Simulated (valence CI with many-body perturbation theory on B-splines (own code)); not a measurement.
# Sensitivity of CI+MBPT for Ds³⁷⁺

Computed by relativistic CI+MBPT: five valence electrons over a frozen Dirac-Fock core [Xe] 4f14, radial functions for each j: 6 s, 6 p, 5 d, 5 f, 1 g, with the one-electron correlation potential Σ1, the two-electron term Σ2, the three-electron term Σ3, Breit, model QED; selected CI, second order for the rest, scaled by the run's own slope (own B-spline code, finite nucleus).

The last digits are not significant, and no measured levels were compared; by estimate large intervals hold to a few tenths of a per cent, small ones and those within an open d or f shell to about a per cent. Only levels of the ground parity were solved; by the run's estimate the other parity begins above the list, which can be wrong where configurations are misplaced.

The reference run has the lowest level (5d3/2^4 5d5/2) J=5/2 and an ionisation energy of 1291.54 eV. Its largest variational space holds 9997 state functions.

Levels are named by their leading jj configuration (3d3/2^4 stands for four electrons in 3d with j = 3/2), which in mixed levels can hold well under half, so a name can repeat and another be missing. Letters in brackets count levels of one name in rising energy.

Changed runs:
A. cutoff of virtual states (hartree) 24200 → 11760
B. orbitals per symmetry with explicit Σ2 and valence Breit (the others get mean screening factors) 5 → 4
C. size limit of the variational space 10000 → 6000
D. box radius (bohr) 4.9592 → 0.54 (bad on purpose)

Excitation energies of the reference run in cm⁻¹, and shifts in cm⁻¹:

| Level | Reference | A | B | C |
| --- | --- | --- | --- | --- |
| (5d3/2^3 5d5/2^2) J=5/2 [a] | 248452 | -3.2 | -1.2 | +12 |
| (5d3/2^3 5d5/2^2) J=7/2 [a] | 277522 | -3.2 | +7.0 | -26 |
| (5d3/2^3 5d5/2^2) J=3/2 [a] | 281536 | -3.2 | +12 | +0.3 |
| (5d3/2^3 5d5/2^2) J=11/2 | 285079 | -3.2 | +16 | +4.8 |
| (5d3/2^3 5d5/2^2) J=9/2 | 296192 | -3.2 | -19 | -24 |
| (5d3/2^3 5d5/2^2) J=5/2 [b] | 304895 | -3.2 | +10 | +18 |
| (5d3/2^3 5d5/2^2) J=1/2 | 314977 | -3.3 | +13 | +51 |
| (5d3/2^3 5d5/2^2) J=7/2 [b] | 315177 | -3.2 | +19 | -27 |
| (5d3/2^3 5d5/2^2) J=3/2 [b] | 360427 | -3.3 | +38 | +4.9 |
| (5d3/2^2 5d5/2^3) J=5/2 [a] | 522910 | -6.4 | +14 | +33 |
| (5d3/2^2 5d5/2^3) J=7/2 [a] | 546207 | -6.4 | +16 | -27 |
| (5d3/2^2 5d5/2^3) J=11/2 | 551118 | -6.4 | +25 | +42 |
| Ionisation energy (eV) | 1291.54 | -0.00041 | +0.013 | -0.0039 |

Run D: It gave no result. The program said: "index 2 is out of bounds for axis 1 with size 2".

Run times: 5 timed runs behind this (1 unconverged or failed) lasted 0.5 to 77 s of wall time each (median 73 s), on one thread of Arm Neoverse V2. The hosts were shared, so the times are rough.
